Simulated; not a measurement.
Geometry (Å), basis def2-TZVPD:
```xyz
3

F     -1.11635    -0.58425     0.02514
S      0.00367     0.66426    -0.02690
F      1.10983    -0.59665     0.02268
```

Output of a run of the program:

```
WARN dft: RAYON_NUM_THREADS=1 ignored (pool sized by the plan → 1); use --threads N
Functional definition: B2PLYP
integrals: 0.11 GiB planned
801 factors; integrals over basis functions are off by at most 8.5e-4 eV
mean field: 0.59 GiB planned
mean field evaluation 1: about -16253.6792 eV, gradient 2.8e1 eV
mean field evaluation 2: about -16253.7824 eV, gradient 2.8e1 eV
mean field evaluation 4: about -16256.3351 eV, gradient 2.3e0 eV
mean field evaluation 8: about -16256.3773 eV, gradient 2.7e-1 eV
mean field evaluation 16: about -16256.3784 eV, gradient 7.2e-4 eV
mean field -16256.37839727 eV, -597.4108871306 hartree, gradient 4.2e-6 eV, S^2 2.015388; 0 other end points of the search recorded, 0 dependent functions left out
7 core orbitals not correlated
reference -16256.37855289 eV, -597.4108928495 hartree; 11, 9 occupied and 108, 110 virtual orbitals, 801 factors
second order -22.20586071 eV of doubles, -0.00000000 eV of singles
Total energy: -16262.37413528 eV, -597.6312264385 hartree
```

**Question.** Write an input that produces this run.

**Answer.** This is not unique; one that fits is 
Input:
```yaml
crystal:
  periodic: [false, false, false]
  atoms:
    - {symbol: F, position_ang: [-1.11635281, -0.58424810, 0.02514002]}
    - {symbol: S, position_ang: [0.00367170, 0.66425688, -0.02689781]}
    - {symbol: F, position_ang: [1.10982535, -0.59665303, 0.02267831]}
basis:
  gaussian:
    orbitals: def2-TZVPD
hamiltonian:
  xc: {name: B2PLYP}
magnetization: {spin_polarized: true, initial_magnetization: 2}
correlation: {electrons: outside_noble_gas}
```
